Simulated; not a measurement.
Reaction (redistribution): `C[CH2][Sn][NH2]` + `C[O][Zn][Cl]` → `C[CH2][Sn][Cl]` + `C[O][Zn][NH2]`

Computed with an electronic-structure code on PBE0-D4/def2-TZVP structures; ΔE is electronic, products minus reactants. CCSD(T)/CBS adds triple-zeta CCSD(T) − MP2 to the extrapolated MP2 energy (def2 sets, frozen cores). Elements past krypton have def2 core potentials. For Sn outer-core shells are correlated without core-valence functions, which leaves a few kJ/mol of doubt a bond. Scalar relativity is left out up to krypton. Each species was taken in one conformer, which may not be the lowest.

`C[CH2][Sn][NH2]`:

Cartesian coordinates in Å:
```
C 1.179 0.789 -0.367
C 0.649 -0.630 -0.556
Sn -1.513 -0.636 -0.991
N -1.994 -0.293 0.936
H 0.680 1.300 0.462
H 2.253 0.804 -0.156
H 1.025 1.404 -1.259
H 0.812 -1.228 0.347
H 1.177 -1.131 -1.372
H -1.329 -0.215 1.691
H -2.938 -0.165 1.264
```

`C[O][Zn][Cl]`:

Cartesian coordinates in Å:
```
C 1.061 0.291 0.178
O -0.202 0.082 0.752
Zn -1.665 -0.423 -0.092
Cl -3.472 -1.015 -0.945
H 1.751 0.599 0.971
H 1.472 -0.616 -0.283
H 1.056 1.083 -0.582
```

`C[CH2][Sn][Cl]`:

```xyz
9

C    -0.650    0.674    0.323
C     0.155    0.000   -0.782
Sn    0.606   -2.110   -0.401
Cl    1.711   -1.682    1.668
H    -0.131    0.615    1.282
H    -0.824    1.733    0.106
H    -1.634    0.212    0.453
H    -0.360    0.064   -1.746
H     1.126    0.495   -0.904
```

`C[O][Zn][NH2]`:

Cartesian coordinates in Å:
```
C 1.093 1.419 -0.751
O 1.164 0.278 0.053
Zn -0.188 -0.773 0.495
N -1.393 -1.988 1.083
H 0.742 1.203 -1.771
H 2.097 1.851 -0.839
H 0.439 2.197 -0.334
H -1.837 -2.553 0.371
H -2.118 -1.635 1.692
```

| level | ΔE (kcal/mol) |
| --- | --- |
| MP2/def2-SVP | 7.4 |
| CCSD/def2-TZVPP | 5.9 |

**Question.** What does CCSD(T)/CBS give? (An estimate is asked.)

**Answer.** The calculation gave: +6.0 kcal/mol. The listed levels differ from it by 1.4, -0.1 kcal/mol.

Largest T1 diagnostic among the species: 0.016.

From r2SCAN to r2SCAN0 (25 % exact exchange), in def2-TZVPP and without D4, ΔE moves by +0.7 kcal/mol. At CCSD(T), def2-SVP lies +1.6 kcal/mol from the extrapolated value and def2-TZVPP −0.2 kcal/mol. Leaving LDA and LC-ωPBE aside and taking each functional with its dispersion term where it has one, the values, not all of them listed here, spread over 2.4 kcal/mol, from BLYP-D4 to PBE-QIDH.

CCSD(T)/CBS has its own doubt, a few kJ/mol and more with outer-core shells, so smaller differences from it don't rank the levels.

Wall times of runs on species here (7 to 11 atoms): BLYP-D4/def2-TZVPP single point (4 runs), 0.65 to 2.2 s each; LC-wPBE/def2-TZVPP single point (4 runs), 0.8 to 2.6 s each; PBE0-D4/def2-TZVPP single point (4 runs), 0.9 to 3.1 s each; PBE0-D4/def2-TZVP relaxation (4 runs), 14 to 58 s each; PBE0-D4/def2-TZVP vibrational analysis (4 runs), 45 s to 2.4 min each; CCSD(T)/def2-TZVPP single point (2 runs), 2.1 to 3 min each. They ran on 4 threads of various AMD EPYC and Arm Neoverse processors. The hosts were shared, and the program was a development build.
